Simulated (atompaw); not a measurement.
**Pseudopotential generation for carbon: PAW (atompaw), LDA (PW92), scalar-relativistic.**

atompaw 4.2.0.5 input, output lines left out:

```
C 6
LDA-PW scalarrelativistic loggrid 1500 logderivrange -3 5 201
2 2 0 0 0 0
2 1 2
0 0 0
c
v
v
2
1.50 1.45 1.50 1.30
y
1.05
n
y
0.55
n
y
0.05
y
1.7
n
custom rrkj gramschmidtortho sinc
bessel
1.50
1.50
1.50
1.50
1.35
1.50
```

All-electron outer shells of the reference configuration (LDA (PW92), scalar-relativistic, ld1.x):

```json
{"shell": "1s", "level (eV)": "-270.81", "outermost node (bohr)": "–", "outermost maximum (bohr)": "0.18"}
{"shell": "2s", "level (eV)": "-13.64", "outermost node (bohr)": "0.38", "outermost maximum (bohr)": "1.22"}
{"shell": "2p", "level (eV)": "-5.42", "outermost node (bohr)": "–", "outermost maximum (bohr)": "1.19"}
```

What the tests gave:

| Quantity | Value |
| --- | --- |
| Cutoffs needed | 25 Ry and 35 Ry (the cutoffs (Ry, on a coarse ladder) from which the occupation-weighted sum of valence levels, in a spherical-Bessel basis at the reference potential, stays within 10 and 1 mRy of its value at 400 Ry) |
| Ghost test | no extra level below or beside the all-electron valence levels (s, p, d, f tested) (spherical-Bessel basis up to 400 Ry, 20 bohr box) |
| Lowest eigenvalue of the overlap operator | 0.58 (s channel) |
| Overlap eigenvalues printed by atompaw (projector basis) | 0.334, 0.394, 1.77, 6.34, 16.7, 501 |
| Share of each valence orbital outside the PAW sphere | 2s 47 %, 2p 54 % |

Generation and tests took about 1.8 s on one core of a shared server CPU.
